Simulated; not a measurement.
Reactions of C$_{3}$H$_{5}$AlF$_{2}$ (`[F][Al]([F])[CH]1CC1`).

Program: an electronic-structure code. Geometries: PBE0-D4/def2-TZVP. ΔE: electronic, gas phase. CCSD(T)/CBS is the MP2 limit (def2-TZVPP, def2-QZVPP) plus CCSD(T) − MP2 in def2-TZVPP, frozen cores. This one scheme is used for every species, atoms too. Functionals use def2-TZVPP. B3LYP here is the variant with VWN-RPA as its local correlation; programs differ in this. No spin–orbit coupling; open shells (•) take unrestricted orbitals. Spin–orbit coupling would lower the free atoms: a little for Al, C, F. Scalar relativity is left out up to krypton. One conformer a species, not always the lowest. Close contacts that the SMILES don't draw, and that count in the energies: Al···F 1.99 Å in `[F][Al]([F])[S][AlH2]`.

| reaction | CCSD(T)/CBS(def2) (eV) |
| --- | --- |
| `[F][Al]([F])[CH]1CC1` → `C=C[CH2][Al]([F])[F]` | ? |
| `[F][Al]([F])[CH]1CC1` + `[AlH2][SH]` → `[F][Al]([F])[S][AlH2]` + `C1CC1` | -1.31 |
| `[F][Al]([F])[CH]1CC1` → Al• + 3 C• + 2 F• + 5 H• | 47.74 |
| `[F][Al]([F])[CH]1CC1` + `[SiH3][O][ZnH]` → `[F][Al]([F])[Zn][O][SiH3]` + `C1CC1` | -0.42 |
| `[F][Al]([F])[CH]1CC1` + H₂ → `C1CC1` + `[F][AlH][F]` | -0.11 |
| `[F][Al]([F])[CH]1CC1` + `FBF` → `FB(F)C1CC1` + `[F][AlH][F]` | -0.18 |
| `[F][Al]([F])[CH]1CC1` + HCl → `[F][Al]([F])[Cl]` + `C1CC1` | ? |
| `[F][Al]([F])[CH]1CC1` → `C[CH]1[AlH][C]1(F)F` | ? |
| `[F][Al]([F])[CH]1CC1` + `BN=C=O` → `O=C=[N][Al]([F])[F]` + `BC1CC1` | -0.47 |
| `[F][Al]([F])[CH]1CC1` + `CCO` → `CC[O][Al]([F])[F]` + `C1CC1` | -1.22 |

Problem. Fill in the missing values. (An estimate is asked.)

Solution. Computed: `[F][Al]([F])[CH]1CC1` → `C=C[CH2][Al]([F])[F]`: -0.23 eV; `[F][Al]([F])[CH]1CC1` + HCl → `[F][Al]([F])[Cl]` + `C1CC1`: -1.46 eV; `[F][Al]([F])[CH]1CC1` → `C[CH]1[AlH][C]1(F)F`: +6.12 eV.

Largest T1 diagnostic: 0.018, for Al•.

Wall times of runs on species here (2 to 11 atoms): PBE0-D4/def2-TZVPP single point (19 runs), 0.05 to 4.7 s each on 2 to 4 threads, plus one NVIDIA H100 GPU for one of the runs; PBE0-D4/def2-TZVP vibrational analysis (17 runs), 0.15 s to 2.7 min each on 2 to 4 threads, plus one NVIDIA H100 GPU for one of the runs. They ran on various AMD EPYC and Arm Neoverse processors (where recorded). Some hosts and some GPUs were shared, and the program was a development build.
